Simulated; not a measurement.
CoCl tetrafluorophthalocyanine (C32H12ClCoF4N8). The state is a singlet with charge 0. Geometry PBE-D4/def2-SVP; atoms count from 1.

Cartesian coordinates in Å:
```
F 5.7940 -1.7518 4.9345
C 5.0322 -1.0746 4.0586
C 5.4623 0.2117 3.6599
C 4.7020 0.9556 2.7509
C 3.5206 0.3767 2.2626
C 3.1116 -0.9083 2.6731
C 3.8572 -1.6672 3.5841
C 1.8593 -1.1805 1.9796
N 1.2050 -2.3175 2.1325
C 0.0696 -2.5549 1.5030
N -0.6047 -1.7137 0.6282
C -1.7246 -2.3999 0.1901
N -2.6375 -1.9907 -0.6722
C -2.5653 -0.8061 -1.2495
N -1.5911 0.1662 -1.0668
C -1.9112 1.2214 -1.9041
N -1.2457 2.3497 -2.0732
C -0.1257 2.5993 -1.4213
N 0.5155 1.7842 -0.4981
C 1.6683 2.4444 -0.1080
N 2.5932 2.0256 0.7368
C 2.5095 0.8501 1.3308
N 1.5030 -0.0965 1.1954
C 1.7513 3.7414 -0.7667
C 2.6963 4.7717 -0.6820
C 2.4467 5.8992 -1.4714
F 3.3169 6.9228 -1.4369
C 1.3157 6.0171 -2.3112
C 0.3811 4.9780 -2.3802
C 0.6157 3.8380 -1.5962
C -3.1500 0.9385 -2.6171
C -3.8873 1.6908 -3.5403
C -5.0547 1.0923 -4.0259
F -5.8064 1.7615 -4.9164
C -5.4873 -0.1920 -3.6234
C -4.7384 -0.9270 -2.6978
C -3.5629 -0.3434 -2.2010
C -1.7972 -3.7052 0.8336
C -2.7384 -4.7386 0.7434
C -2.4824 -5.8709 1.5237
F -3.3469 -6.8990 1.4810
C -1.3504 -5.9895 2.3621
C -0.4228 -4.9449 2.4410
C -0.6622 -3.8012 1.6640
H 6.4000 0.6008 4.0817
H 5.0133 1.9581 2.4241
H 3.5469 -2.6690 3.9099
H 3.5841 4.7059 -0.0388
H 1.1979 6.9386 -2.8991
H -0.5069 5.0438 -3.0249
H -3.5740 2.6903 -3.8703
H -6.4174 -0.5872 -4.0563
H -5.0518 -1.9276 -2.3677
H -3.6257 -4.6731 0.0995
H -1.2260 -6.9161 2.9405
H 0.4659 -5.0109 3.0848
Co 0.0194 -0.0153 -0.0283
Cl 1.1403 -0.9009 -1.6639
```

Single mean-field runs in def2-SVP are fitted with def2-universal-jkfit. The restricted singlet is unstable towards broken spin symmetry in Hartree–Fock (as tested in another run); at PBE0-D4/def2-SVP this wasn't settled.

Estimate the Mulliken populations of the heavy atoms from the PBE0/def2-SVP orbitals of the program.


| atom | charge (e) | d electrons |
| --- | --- | --- |
| F1 | -0.21 | – |
| C2 | 0.29 | – |
| C3 | -0.08 | – |
| C4 | -0.01 | – |
| C5 | 0.00 | – |
| C6 | 0.00 | – |
| C7 | -0.08 | – |
| C8 | 0.17 | – |
| N9 | -0.11 | – |
| C10 | 0.18 | – |
| N11 | -0.38 | – |
| C12 | 0.17 | – |
| N13 | -0.11 | – |
| C14 | 0.18 | – |
| N15 | -0.38 | – |
| C16 | 0.17 | – |
| N17 | -0.11 | – |
| C18 | 0.18 | – |
| N19 | -0.38 | – |
| C20 | 0.17 | – |
| N21 | -0.11 | – |
| C22 | 0.18 | – |
| N23 | -0.38 | – |
| C24 | 0.00 | – |
| C25 | -0.08 | – |
| C26 | 0.29 | – |
| F27 | -0.21 | – |
| C28 | -0.08 | – |
| C29 | -0.01 | – |
| C30 | 0.00 | – |
| C31 | 0.00 | – |
| C32 | -0.08 | – |
| C33 | 0.29 | – |
| F34 | -0.21 | – |
| C35 | -0.08 | – |
| C36 | -0.01 | – |
| C37 | 0.00 | – |
| C38 | 0.00 | – |
| C39 | -0.08 | – |
| C40 | 0.29 | – |
| F41 | -0.21 | – |
| C42 | -0.08 | – |
| C43 | -0.01 | – |
| C44 | 0.00 | – |
| Co57 | 0.62 | 7.34 |
| Cl58 | -0.21 | – |
Mulliken values depend strongly on the basis.

And the Mayer bond orders between heavy atoms (over 0.3, the first 40 of 57)?

N11–Co57 0.63 (1.92 Å); N15–Co57 0.63 (1.92 Å); N19–Co57 0.63 (1.92 Å); N23–Co57 0.63 (1.92 Å); Co57–Cl58 1.04 (2.17 Å); F1–C2 1.04 (1.34 Å); C2–C3 1.32 (1.41 Å); C2–C7 1.36 (1.40 Å); C3–C4 1.39 (1.40 Å); C4–C5 1.34 (1.40 Å); C5–C6 1.34 (1.41 Å); C5–C22 1.05 (1.45 Å); C6–C7 1.31 (1.40 Å); C6–C8 1.05 (1.46 Å); C8–N9 1.57 (1.32 Å); C8–N23 1.21 (1.38 Å); N9–C10 1.57 (1.32 Å); C10–N11 1.20 (1.39 Å); C10–C44 1.05 (1.45 Å); N11–C12 1.21 (1.38 Å); C12–N13 1.57 (1.32 Å); C12–C38 1.05 (1.46 Å); N13–C14 1.57 (1.32 Å); C14–N15 1.20 (1.39 Å); C14–C37 1.05 (1.45 Å); N15–C16 1.21 (1.38 Å); C16–N17 1.57 (1.32 Å); C16–C31 1.05 (1.46 Å); N17–C18 1.57 (1.32 Å); C18–N19 1.20 (1.39 Å); C18–C30 1.05 (1.45 Å); N19–C20 1.21 (1.38 Å); C20–N21 1.57 (1.32 Å); C20–C24 1.05 (1.46 Å); N21–C22 1.57 (1.32 Å); C22–N23 1.20 (1.39 Å); C24–C25 1.31 (1.40 Å); C24–C30 1.34 (1.41 Å); C25–C26 1.36 (1.40 Å); C26–F27 1.04 (1.34 Å).
